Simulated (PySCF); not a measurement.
Radial density of Np⁶⁴⁺ (neptunium, charge +64)

UHF, [Ar] 3d10 4s1, 2S determinant. All numbers are calculated (PySCF 2.14, the spin-free X2C one-electron Hamiltonian (Gaussian nucleus), in an uncontracted even-tempered set (18 s from 10 bohr⁻², ratio 2.5; 14 p from 14 bohr⁻², ratio 2.5; 7 d from 24 bohr⁻², ratio 2.5; 4 f from 60 bohr⁻², ratio 2.7; 4 g from 89 bohr⁻², ratio 2.7)).

```csv
r (bohr),4πr²ρ (e/bohr),4πr²(ρα − ρβ)
0.0108,132.0,0.1892
0.0181,115.0,0.0661
0.0304,157.9,0.9663
0.0512,165.0,0.3673
0.0861,131.8,1.1981
0.145,134.0,0.5292
0.244,24.44,4.3282
0.410,1.718,1.6126
0.690,0.008924,0.0089
```

Densities and radii are taken from the X2C orbitals without a picture-change correction, which distorts them close to the nucleus.

Spin-orbit coupling, which splits the p, d and f shells strongly at this Z, is absent.
